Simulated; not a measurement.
A set of 12 reactions (substitution), with CCSD(T)/CBS values in kJ/mol:

```tsv
reaction	ΔE
`O=COCO` + NH₃ → `NCOC=O` + H₂O	-6.7
`[CH3][Ge]([CH3])([Cl])[SeH]` + `C[O][Mg][OH]` → `C[O][Mg][O]C` + `[CH3][GeH]([Cl])[SeH]`	104.7
`CC1=CC(C)=[O+][B-](O)(F)O1` + `[OH][Ti]([OH])([OH])[OH]` → `CC1=CC(C)=[O+][Ti-]([OH])([OH])([OH])[O]1` + `OB(O)F`	-50.0
`C[Si](F)(F)CO` + H–F → `OCF` + `C[SiH](F)F`	36.8
`NC[SeH]` + `N=CO` → `N=COC[SeH]` + NH₃	17.9
`CO[SiH](F)S` + `[OH][Mo]([F])(=[S])([Cl])[Cl]` → `C[O][Mo]([F])(=[S])([Cl])[Cl]` + `O[SiH](F)S`	-39.1
`C[O][Mg][SH]` + `O/C=C\Cl` → `CO/C=C/Cl` + `[OH][Mg][SH]`	6.8
`N=CCO` + `OB[SiH3]` → `OCOB[SiH3]` + `C=N`	50.5
`CC(F)OC(F)F` + `[NH2][GeH]([F])[Cl]` → `C[NH][GeH]([F])[Cl]` + `FCOC(F)F`	69.2
`N#CC(O)(F)[SiH3]` + `CCO` → `CCOC#N` + `OC(F)[SiH3]`	40.0
`C/C=C(\F)[SeH]` + NH₃ → `C/C=C(\N)F` + H₂Se	-2.6
`CC1CC1=N` + HCl → `N=C1CC1Cl` + CH₄	29.0
```

Isolated molecules relaxed with PBE0-D4/def2-TZVP; ΔE leaves out vibrations. CBS: MP2 limit from def2 TZ/QZ plus the TZ coupled-cluster correction, frozen cores. This one scheme is used for every species. Double bonds are as drawn, so ΔE can hold a change between cis and trans. Functionals use def2-TZVPP. B3LYP here is the variant with VWN-RPA as its local correlation; programs differ in this. Elements past krypton have def2 core potentials. For Ge, Mg, Mo, Se, Ti outer-core shells are correlated without core-valence functions, which leaves a few kJ/mol of doubt a bond. Scalar relativity is left out up to krypton. Each species was taken in one conformer, which may not be the lowest.

Problem. Give the mean, mean absolute and largest difference (level minus CCSD(T)/CBS, kJ/mol) for: r2SCAN-D4, B3LYP-D4, ωB97X-V, PBE, PBE0, B3LYP, HF/def2-TZVPP, MP2/def2-TZVPP, CCSD/def2-TZVPP, CCSD(T)/def2-TZVPP, HF/def2-QZVPP, MP2/def2-QZVPP, SCS-MP2/def2-QZVPP, CCSD/CBS(def2). (Estimate.)

Solution. The calculation gave: 
| level | mean | mean absolute | largest |
| --- | --- | --- | --- |
| r2SCAN-D4 | -1.7 | 5.4 | -10.7 |
| B3LYP-D4 | -3.6 | 5.2 | -10.6 |
| ωB97X-V | -1.5 | 6.2 | 15.9 |
| PBE | -1.8 | 8.0 | 16.3 |
| PBE0 | -0.8 | 7.8 | 16.8 |
| B3LYP | -4.1 | 8.2 | -20.9 |
| HF/def2-TZVPP | -6.8 | 11.3 | -34.9 |
| MP2/def2-TZVPP | 1.3 | 2.8 | 9.0 |
| CCSD/def2-TZVPP | -0.8 | 3.4 | -8.1 |
| CCSD(T)/def2-TZVPP | -0.8 | 2.1 | -5.8 |
| HF/def2-QZVPP | -6.9 | 11.5 | -35.1 |
| MP2/def2-QZVPP | 1.8 | 3.4 | 9.2 |
| SCS-MP2/def2-QZVPP | -0.5 | 1.8 | -5.3 |
| CCSD/CBS(def2) | 0.1 | 1.7 | 4.1 |

The largest T1 diagnostic in the set is 0.024, for `C[O][Mo]([F])(=[S])([Cl])[Cl]` (customary mark 0.02).

CCSD(T)/CBS is a level of theory with its own doubt, and the functionals carry their triple-zeta basis error, so these figures describe this set and don't rank the functionals.

Wall times of runs on species here (2 to 21 atoms): PBE0-D4/def2-TZVPP single point (46 runs), 0.15 to 19 s each on 2 to 8 threads, plus one NVIDIA H100 GPU for 4 of the runs; wB97X-V/def2-TZVPP single point (46 runs), 0.4 to 41 s each on 2 to 8 threads, plus one NVIDIA H100 GPU for 4 of the runs; MP2/def2-QZVPP single point (37 runs), 3.8 to 52 s each on 2 to 8 threads, plus one NVIDIA H100 GPU for 6 of the runs; PBE0-D4/def2-TZVP vibrational analysis (38 runs), 0.8 s to 4.4 min each on 2 to 8 threads, plus one NVIDIA H100 GPU for 2 of the runs. They ran on various AMD EPYC, Arm Neoverse and Intel Xeon processors (where recorded). Some hosts and some GPUs were shared with other jobs. The program was a development build.
